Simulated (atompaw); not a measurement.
Scattering properties, PAW (atompaw) potential for Ca (Z = 20)

```json
{
 "Element": "Ca",
 "Generator": "atompaw 4.2.0.5",
 "Type": "PAW",
 "Functional": "PBE",
 "Relativity": "scalar-relativistic",
 "Frozen core": "[Ne]",
 "Valence charge": "10",
 "Reference configuration": "3s2 3p6 3d0 4s2 4p0",
 "Partial waves": "3s (bound): rc 1.75 bohr; 4s (bound): rc 2.20 bohr; 3p (bound): rc 1.45 bohr; 4p (bound, empty): rc 2.70 bohr; 3d (bound, empty): rc 2.70 bohr; 3d channel at 0.2 Ry: rc 2.70 bohr",
 "Local potential": "troulliermartins scheme with l = 3 at 1 Ry, radius 2.15 bohr",
 "Core correction": "smooth core density matched at 2.40 bohr",
 "Augmentation charge": "sinc compensation charge, radius 2.60 bohr; PAW radius 2.70 bohr; waves and projectors: custom rrkj vanderbiltortho"
}
```

The phase is arctan(r·u′/u) with u = r·R(r), unwrapped; energies in Ry, scanned from -5 to 5 Ry. A pole is an energy at which the radial function vanishes at the test radius. The pseudo phase is shifted by a multiple of π to meet the all-electron one at the reference energy, and phase errors are pseudo minus all-electron; the curves can meet again beyond the range given. Levels narrower than the energy grid can be missing from the lists of poles.

| channel | radius (bohr) | reference energy (Ry) | poles, all-electron | poles, pseudo | unbroken range about the reference energy with phases within 0.05 rad | phase error 1 Ry above the reference energy (rad) |
| --- | --- | --- | --- | --- | --- | --- |
| s | 2.72 | -0.28 | -3.41, 2.66 | -3.41, 2.56 | below 4.0 | -0.003 |
| p | 2.72 | -0.10 | -1.95, 3.50 | -1.96, 0.42 | below 0.2 | -2.281 |
| d | 2.72 | -0.14 | 0.28, 4.65 | 0.28 | below 1.8 | +0.001 |

Phases in the s channel:

```tsv
E (Ry)	all-electron	pseudo
-5.00	1.384	1.383
-4.52	1.367	1.367
-4.04	1.337	1.337
-3.56	1.014	1.014
-3.08	-1.754	-1.754
-2.60	-1.804	-1.804
-2.12	-1.845	-1.845
-1.64	-1.898	-1.899
-1.16	-1.982	-1.982
-0.68	-2.139	-2.139
-0.20	-2.529	-2.529
0.28	-3.507	-3.509
0.76	-4.218	-4.222
1.24	-4.473	-4.478
1.72	-4.592	-4.598
2.20	-4.663	-4.671
2.68	-4.714	-4.725
3.16	-4.756	-4.773
3.64	-4.795	-4.825
4.12	-4.838	-4.896
4.60	-4.890	-5.031
```

Cost: the atompaw run behind this took 4.2 s (wall time) on one thread (processor not recorded).
